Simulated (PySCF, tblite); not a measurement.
Isomers of C4H10ClPSi2, one GFN2-xTB conformer each. Single-point energies are computed at PBE0/pcSseg-1 (PySCF, gas phase, no added dispersion term), electronic only.

Question: Rank them by PBE0/pcSseg-1 energy, lowest first (kJ/mol).
A. `[CH3:1][SiH2:2][C@@:3]1([Cl:4])[CH:5]=[CH:6][Si@H:7]1[PH2:8]` with C1–Si2–C3–Cl4 -177°, C6–Si7–P8–H 174° and -94°
B. `[CH2:1]=[C:2]1[C@@H:3]([Cl:4])[SiH2:5][CH2:6][Si@H:7]1[PH2:8]` with C6–Si7–P8–H -116° and 152°, C1–C2–C3–Cl4 115°, C2–C3–Si5–C6 -35°, C3–Si5–C6–Si7 11°, Si5–C6–Si7–P8 -104°
C. `[CH3:1][SiH2:2][PH:3][SiH2:4][C:5]#[C:6][CH2:7][Cl:8]` with C1–Si2–P3–Si4 169°, Si2–P3–Si4–C5 -168°
D. `[CH3:1][C:2]#[C:3][SiH2:4][CH2:5][Si@H:6]([PH2:7])[Cl:8]` with C3–Si4–C5–Si6 -69°, Si4–C5–Si6–P7 57°, C5–Si6–P7–H -57° and 35°
E. `[CH3:1][C@@H:2]([Cl:3])[Si@H:4]([PH2:5])[C:6]#[C:7][SiH3:8]` with C1–C2–Si4–P5 174°, C2–Si4–P5–H 84° and 177°
F. `[CH3:1][SiH2:2][C@@:3]1([Cl:4])[CH:5]=[CH:6][Si@@H:7]1[PH2:8]` with C1–Si2–C3–Cl4 178°, C6–Si7–P8–H -3° and 90°

Answer: D (0.0), B (54.3), F (117.9), A (119.9), C (142.8), E (155.3).

Neighbours about 10 kJ/mol apart or less (C[SiH2][C@@]1(Cl)C=C[Si@@H]1P and C[SiH2][C@@]1(Cl)C=C[Si@H]1P) can change places with a better method, another conformer or zero-point energy. C[SiH2][C@@]1(Cl)C=C[Si@@H]1P and C[SiH2][C@@]1(Cl)C=C[Si@H]1P are stereoisomers, 2.0 kJ/mol apart in the conformers taken. GFN2-xTB itself gives, in the same order: 0.0, 51.9, 119.4, 118.7, 105.8, 122.8. Both levels put the same isomer lowest; measured from each level's own lowest isomer, the values differ by up to 37.0 kJ/mol (C[SiH2]P[SiH2]C#CCCl: 105.8 against 142.8).

Q: Which frontier levels, dipoles and rotational constants go with these structures?

A: 
| SMILES | HOMO (eV, PBE0/pcSseg-1) | LUMO (eV) | dipole (D) | A, B, C (MHz) |
| --- | --- | --- | --- | --- |
| CC#C[SiH2]C[Si@H](P)Cl | -7.34 | 0.03 | 2.99 | 1267, 608.2, 471.2 |
| C=C1[C@@H](Cl)[SiH2]C[Si@H]1P | -7.18 | -0.92 | 2.41 | 1198, 879.5, 844.4 |
| C[SiH2][C@@]1(Cl)C=C[Si@@H]1P | -7.41 | -0.84 | 2.88 | 1446, 741.4, 633.9 |
| C[SiH2][C@@]1(Cl)C=C[Si@H]1P | -7.32 | -0.77 | 2.19 | 1183, 812.1, 637.5 |
| C[SiH2]P[SiH2]C#CCCl | -7.34 | -0.91 | 2.12 | 4111, 244.6, 237.2 |
| C[C@@H](Cl)[Si@H](P)C#C[SiH3] | -7.64 | -0.92 | 2.23 | 1466, 435.3, 349.1 |

Q: What happens when harmonic zero-point energies from GFN2-xTB frequencies are added?

A: 
```json
{"SMILES": "CC#C[SiH2]C[Si@H](P)Cl", "ZPE (kJ/mol)": "307.9", "electronic (kJ/mol)": "0.0", "with ZPE (kJ/mol)": "0.0"}
{"SMILES": "C=C1[C@@H](Cl)[SiH2]C[Si@H]1P", "ZPE (kJ/mol)": "313.4", "electronic (kJ/mol)": "54.3", "with ZPE (kJ/mol)": "59.7"}
{"SMILES": "C[SiH2][C@@]1(Cl)C=C[Si@@H]1P", "ZPE (kJ/mol)": "308.7", "electronic (kJ/mol)": "117.9", "with ZPE (kJ/mol)": "118.6"}
{"SMILES": "C[SiH2][C@@]1(Cl)C=C[Si@H]1P", "ZPE (kJ/mol)": "308.3", "electronic (kJ/mol)": "119.9", "with ZPE (kJ/mol)": "120.4"}
{"SMILES": "C[SiH2]P[SiH2]C#CCCl", "ZPE (kJ/mol)": "304.9", "electronic (kJ/mol)": "142.8", "with ZPE (kJ/mol)": "139.8"}
{"SMILES": "C[C@@H](Cl)[Si@H](P)C#C[SiH3]", "ZPE (kJ/mol)": "301.1", "electronic (kJ/mol)": "155.3", "with ZPE (kJ/mol)": "148.5"}
```

The zero-point energies span 12.3 kJ/mol. The order is unchanged.

Wall time of the runs with 18 atoms in the input: PBE0/pcSseg-1 NMR shielding in PySCF (6 runs), 46 to 60 s each. They ran on one thread of Arm Neoverse V1 or Arm Neoverse V2. Each time covers all that its run computed. The hosts were shared with other jobs, which can slow a run.
